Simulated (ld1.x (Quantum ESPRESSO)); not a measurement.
# lawrencium: excitation energies, all-electron against PAW

| Item | Value |
| --- | --- |
| Element | Lr (Z = 103) |
| Generator | ld1.x (Quantum ESPRESSO) 7.5 |
| Type | PAW |
| Functional | PBE |
| Relativity | scalar-relativistic |
| Frozen core | [Xe] 4f14 5d10 |
| Valence charge | 25 |
| Reference configuration | 5f13 6s2 6p6 6d1 7s2 7p1 |
| Partial waves | 6s (bound): rcut 1.45, rcutus 1.70 bohr; 7s (bound): rcut 1.45, rcutus 1.70 bohr; 6p (bound): rcut 2.05, rcutus 3.22 bohr; 7p (bound): rcut 2.05, rcutus 3.22 bohr; 6d (bound): rcut 1.90, rcutus 2.60 bohr; 6d channel at 0.15 Ry: rcut 1.90, rcutus 2.60 bohr; 5f (bound): rcut 0.95, rcutus 1.15 bohr; 5f channel at -1.15 Ry: rcut 0.95, rcutus 1.15 bohr |
| Local potential | all-electron potential smoothed inside 1.75 bohr (lloc = -1) |
| Core correction | a·sin(br)/r model core, default radius (ld1.x builds one for every PAW set, though the input has nlcc=.false.) |
| Augmentation charge | BESSEL, radius 0.75 bohr |

Energies are relative to the spin-unpolarised reference configuration 5f13 6s2 6p6 6d1 7s2 7p1; without spin polarisation the order of configurations can differ from experiment. Not all tests gave a result: 3 of 7 tests not solved or not reliable. Left out of the table: 5f14 6s2 6p6 6d0 7s2 7p1 (solver errors, printed error +322 meV); 5f13 6s2 6p6 6d0 7s0 7p0 (solver errors, printed error -5514 eV); 5f14 6s2 6p6 6d0.5 7s1.5 7p1 (solver errors, printed error +373 meV).

| valence configuration | charge | ΔE all-electron (eV) | error AE − PS (meV) |
| --- | --- | --- | --- |
| 5f14 6s2 6p6 6d0 7s2 7p0 | +1 | -9.602 | +2287 |
| 5f14 6s2 6p6 6d0 7s1 7p0 | +2 | 5.216 | +2338 |
| 5f14 6s2 6p6 6d0 7s1 7p1 | +1 | -3.954 | -2226 |
| 5f14 6s2 6p6 6d0 7s0 7p0 | +3 | 27.120 | +2521 |

These tests converged, but a pseudo level misses the all-electron one widely, so the file describes the atom poorly there or has found another state: 5f14 6s2 6p6 6d0 7s1 7p0: empty 7p by 6.5 eV; 5f14 6s2 6p6 6d0 7s1 7p1: 7p by 3.2 eV; 5f14 6s2 6p6 6d0 7s0 7p0: empty 7p by 8.9 eV.

A Bessel basis up to 400 Ry misses an occupied level by 0.22 Ry, so cutoffs and ghosts were not judged. The potential misses its own reference levels by up to 3.1 eV, so it is not fit for use.

Run time: the calculation behind this took 5.2 s (wall time) on one thread (processor not recorded).
